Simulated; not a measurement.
Reactions of CH₄AlFSi, SMILES `[F][Al]1[CH2][SiH2]1`.

Computed with an electronic-structure code on PBE0-D4/def2-TZVP structures; ΔE is electronic, products minus reactants. CCSD(T)/CBS is the MP2 limit (def2-TZVPP, def2-QZVPP) plus CCSD(T) − MP2 in def2-TZVPP, frozen cores. This one scheme is used for every species, atoms too. DFT in def2-TZVPP. No spin–orbit coupling; open shells (•) take unrestricted orbitals. Spin–orbit coupling would lower the free atoms: a little for Al, C, F, Si. One conformer a species, not always the lowest.

| reaction | PBE0-D4 (kJ/mol) | r2SCAN-D4 (kJ/mol) | CCSD(T)/CBS(def2) (kJ/mol) |
| --- | --- | --- | --- |
| `[F][Al]1[CH2][SiH2]1` + CH₄ → `[CH3][Al]1[CH2][SiH2]1` + H–F | 170 | 182 | 178 |
| `[F][Al]1[CH2][SiH2]1` + H₂ → `[CH2]1[AlH][SiH2]1` + H–F | 149 | 164 | 158 |
| `[F][Al]1[CH2][SiH2]1` + SiH₄ → `[SiH3][Al]1[CH2][SiH2]1` + H–F | 144 | 161 | 161 |
| `[F][Al]1[CH2][SiH2]1` → Al• + C• + F• + 4 H• + Si• | 2669 | 2700 | 2690 |
| `[F][Al]1[CH2][SiH2]1` + `C[SiH3]` → `C[SiH2][Al]1[CH2][SiH2]1` + H–F | 147 | 164 | 164 |
| `[F][Al]1[CH2][SiH2]1` + H₂S → `[SH][Al]1[CH2][SiH2]1` + H–F | 49 | 58 | 58 |
| `[F][Al]1[CH2][SiH2]1` + HCl → `[Cl][Al]1[CH2][SiH2]1` + H–F | 10 | 16 | 14 |
| `[F][Al]1[CH2][SiH2]1` → `F[SiH]1[CH2][AlH]1` | 49 | 50 | 52 |

Largest T1 diagnostic: 0.018, for Al•.

Wall-clock times of runs on species here (2 to 14 atoms): PBE0-D4/def2-TZVPP single point (15 runs), 0.05 to 7 s each; PBE0-D4/def2-TZVP vibrational analysis (14 runs), 0.15 s to 4.2 min each. They ran on 2 to 4 threads of various AMD EPYC, Arm Neoverse and Intel Xeon processors (where recorded). Some hosts were shared, and the program was a development build.
